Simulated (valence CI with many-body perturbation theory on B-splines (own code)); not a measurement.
# Lr XC: electric-dipole lines

Computed by configuration interaction combined with many-body perturbation theory (CI+MBPT): four valence electrons over a frozen Dirac-Fock core [Ne], a basis of 11 s, 11 p, 9 d, 7 f, 5 g, 2 h, 1 i functions for each j, with the one-electron correlation potential Σ1 (screened to all orders), the two-electron term Σ2, the three-electron term Σ3, Breit, model QED; selected single and double excitations, second order for the rest (own B-spline code, finite nucleus).

No measured spectrum was set against this ion. As an estimate, large intervals hold to a few tenths of a per cent, small ones and those within an open d or f shell to about a per cent.

Lines 1 to 50 of 274 in falling wavelength, among levels below 4969.5 eV, chosen from the strongest by gf and those to the six lowest levels. Wavelengths and rates use the calculated energies. Electric multipoles are in the length gauge, E1 and E2 with the static RPA response of the core. Weak lines are less certain than strong ones. Lines between different terms over intervals too small for the method are left out, as are lines whose strength nearly cancels. The highest levels of a list are the least certain.

Levels are named by their leading jj configuration (3d3/2^4 stands for four electrons in 3d with j = 3/2), which in mixed levels can hold well under half, so a name can repeat and another be missing. Letters in brackets count levels of one name in rising energy.

```
λ vac (nm)                           Upper                           Lower   A (s⁻¹)  S (a.u.) with core polarisation  S without
     5.701       (3p1/2^2 3p3/2 3d3/2) J=3  (3s 3p1/2 3p3/2 3d3/2) J=2 [f]  9.13e+09                         5.85e-03   5.92e-03
     5.276          (3s 3p1/2^2 3d3/2) J=2          (3s^2 3p1/2 3d3/2) J=1  1.43e+10                         5.20e-03   5.26e-03
     4.986      (3s 3p1/2 3p3/2 3d3/2) J=4          (3s^2 3p3/2 3d3/2) J=3  2.48e+10                         1.37e-02   1.38e-02
     4.974          (3s 3p1/2 3d3/2^2) J=3  (3s 3p1/2 3p3/2 3d3/2) J=2 [e]  1.47e+10                         6.27e-03   6.35e-03
     4.598  (3s 3p1/2 3p3/2 3d5/2) J=4 [b]          (3s^2 3p3/2 3d5/2) J=3  1.50e+10                         6.46e-03   6.54e-03
     4.496      (3s 3p1/2 3d3/2^2) J=2 [b]  (3s 3p1/2 3p3/2 3d3/2) J=2 [f]  2.37e+10                         5.31e-03   5.37e-03
     4.479  (3s 3p1/2 3p3/2 3d3/2) J=1 [c]          (3s^2 3p3/2 3d3/2) J=1  3.22e+10                         4.29e-03   4.34e-03
     4.449  (3s 3p1/2 3p3/2 3d3/2) J=3 [a]      (3s 3p1/2 3p3/2^2) J=2 [b]  1.46e+10                         4.43e-03   4.49e-03
     4.424      (3s 3p1/2 3p3/2 3d5/2) J=5          (3s^2 3p3/2 3d5/2) J=4  4.96e+10                         2.33e-02   2.36e-02
     4.385          (3s 3p1/2 3p3/2^2) J=3              (3s^2 3p3/2^2) J=2  4.06e+10                         1.18e-02   1.20e-02
     4.347          (3s 3p1/2^2 3p3/2) J=2          (3s^2 3p1/2 3p3/2) J=2  3.07e+10                         6.21e-03   6.29e-03
     4.329  (3s 3p1/2 3p3/2 3d5/2) J=4 [c]          (3s^2 3p3/2 3d5/2) J=3  3.70e+10                         1.33e-02   1.35e-02
     4.278          (3s 3p1/2 3d3/2^2) J=3  (3s 3p1/2 3p3/2 3d3/2) J=3 [c]  1.75e+10                         4.72e-03   4.78e-03
     4.269  (3s 3p1/2 3p3/2 3d5/2) J=2 [c]          (3s^2 3p3/2 3d5/2) J=1  3.04e+10                         5.84e-03   5.91e-03
     4.266  (3s 3p1/2 3p3/2 3d5/2) J=3 [b]          (3s^2 3p3/2 3d5/2) J=2  5.05e+10                         1.35e-02   1.37e-02
     4.227  (3s 3p1/2 3p3/2 3d5/2) J=1 [c]          (3s^2 3p3/2 3d5/2) J=1  5.14e+10                         5.75e-03   5.82e-03
     4.212  (3s 3p1/2 3p3/2 3d3/2) J=3 [c]          (3s^2 3p3/2 3d3/2) J=3  5.51e+10                         1.42e-02   1.44e-02
     4.210          (3s 3p1/2^2 3d5/2) J=3          (3s^2 3p1/2 3d5/2) J=3  4.35e+10                         1.12e-02   1.13e-02
     4.167       (3p1/2^2 3p3/2 3d3/2) J=1  (3s 3p1/2 3p3/2 3d3/2) J=1 [c]  5.67e+10                         6.07e-03   6.15e-03
     4.166          (3s 3p1/2^2 3p3/2) J=2          (3s^2 3p1/2 3p3/2) J=1  4.27e+10                         7.62e-03   7.71e-03
     4.152          (3s 3p1/2^2 3d5/2) J=3          (3s^2 3p1/2 3d5/2) J=2  6.74e+10                         1.67e-02   1.69e-02
     4.103  (3s 3p1/2 3p3/2 3d3/2) J=2 [b]      (3s 3p1/2 3p3/2^2) J=1 [a]  3.61e+10                         6.15e-03   6.22e-03
     4.086       (3p1/2^2 3p3/2 3d3/2) J=2  (3s 3p1/2 3p3/2 3d3/2) J=3 [b]  3.74e+10                         6.30e-03   6.37e-03
     4.083  (3s 3p1/2 3p3/2 3d5/2) J=2 [b]          (3s^2 3p3/2 3d5/2) J=2  4.49e+10                         7.54e-03   7.64e-03
     4.059          (3s 3p1/2^2 3d3/2) J=1          (3s^2 3p1/2 3d3/2) J=2  8.39e+10                         8.31e-03   8.41e-03
     4.030  (3s 3p1/2 3p3/2 3d3/2) J=2 [b]      (3s 3p1/2 3p3/2^2) J=2 [b]  4.11e+10                         6.64e-03   6.72e-03
     4.023       (3p1/2^2 3p3/2 3d3/2) J=3  (3s 3p1/2 3p3/2 3d3/2) J=2 [d]  2.84e+10                         6.39e-03   6.46e-03
     4.021  (3s 3p1/2 3p3/2 3d5/2) J=2 [c]          (3s^2 3p3/2 3d5/2) J=3  4.40e+10                         7.06e-03   7.14e-03
     3.994  (3s 3p1/2 3p3/2 3d5/2) J=2 [d]          (3s^2 3p3/2 3d5/2) J=1  3.77e+10                         5.92e-03   5.99e-03
     3.991  (3s 3p1/2 3p3/2 3d5/2) J=3 [d]          (3s^2 3p3/2 3d5/2) J=3  5.05e+10                         1.11e-02   1.12e-02
     3.986          (3s 3p1/2^2 3d3/2) J=1          (3s 3p1/2^2 3p3/2) J=1  3.49e+10                         3.27e-03   3.31e-03
     3.979      (3s 3p1/2 3p3/2^2) J=2 [b]              (3s^2 3p3/2^2) J=2  6.23e+10                         9.68e-03   9.80e-03
     3.941  (3s 3p1/2 3p3/2 3d5/2) J=4 [b]          (3s^2 3p3/2 3d5/2) J=4  2.79e+10                         7.59e-03   7.69e-03
     3.911      (3s 3p1/2 3p3/2^2) J=1 [a]              (3s^2 3p3/2^2) J=2  5.28e+10                         4.67e-03   4.73e-03
     3.908          (3s 3p1/2^2 3p3/2) J=1          (3s^2 3p1/2 3p3/2) J=2  9.08e+10                         8.03e-03   8.12e-03
     3.906          (3s 3p1/2^2 3d5/2) J=2          (3s^2 3p1/2 3d5/2) J=3  9.78e+10                         1.44e-02   1.46e-02
     3.906          (3s 3p1/2 3d3/2^2) J=3  (3s 3p1/2 3p3/2 3d3/2) J=2 [c]  2.48e+10                         5.10e-03   5.16e-03
     3.904       (3p1/2^2 3p3/2 3d3/2) J=3  (3s 3p1/2 3p3/2 3d3/2) J=3 [c]  6.34e+10                         1.30e-02   1.32e-02
     3.902          (3s 3p1/2^2 3d3/2) J=2          (3s^2 3p1/2 3d3/2) J=2  7.44e+10                         1.09e-02   1.10e-02
     3.894       (3p1/2^2 3p3/2 3d3/2) J=1           (3p1/2^2 3p3/2^2) J=0  4.57e+10                         4.00e-03   4.04e-03
     3.879  (3s 3p1/2 3p3/2 3d3/2) J=1 [d]          (3s^2 3p3/2 3d3/2) J=2  4.39e+10                         3.79e-03   3.83e-03
     3.877       (3p1/2^2 3p3/2 3d3/2) J=2  (3s 3p1/2 3p3/2 3d3/2) J=2 [c]  7.15e+10                         1.03e-02   1.04e-02
     3.841          (3s^2 3p1/2 3d3/2) J=2          (3s^2 3p1/2 3p3/2) J=2  2.85e+10                         3.99e-03   4.03e-03
     3.835          (3s 3p1/2^2 3d3/2) J=2          (3s 3p1/2^2 3p3/2) J=1  2.68e+10                         3.73e-03   3.77e-03
     3.831  (3s 3p1/2 3p3/2 3d3/2) J=2 [c]      (3s 3p1/2 3p3/2^2) J=2 [b]  6.05e+10                         8.40e-03   8.49e-03
     3.793           (3p1/2^2 3p3/2^2) J=0      (3s 3p1/2 3p3/2^2) J=1 [a]  1.90e+11                         5.10e-03   5.16e-03
     3.790       (3p1/2^2 3p3/2 3d3/2) J=1  (3s 3p1/2 3p3/2 3d3/2) J=2 [c]  4.52e+10                         3.64e-03   3.69e-03
     3.789      (3s 3p1/2 3d3/2^2) J=2 [a]  (3s 3p1/2 3p3/2 3d3/2) J=3 [a]  4.32e+10                         5.80e-03   5.87e-03
     3.779  (3s 3p1/2 3p3/2 3d5/2) J=3 [c]          (3s^2 3p3/2 3d5/2) J=4  7.34e+10                         1.37e-02   1.38e-02
     3.777  (3s 3p1/2 3p3/2 3d5/2) J=2 [d]          (3s^2 3p3/2 3d5/2) J=3  3.22e+10                         4.28e-03   4.33e-03
```

Cost: the run behind this took 2.9 min of wall time on one thread of Arm Neoverse V2. The host was shared with other jobs.
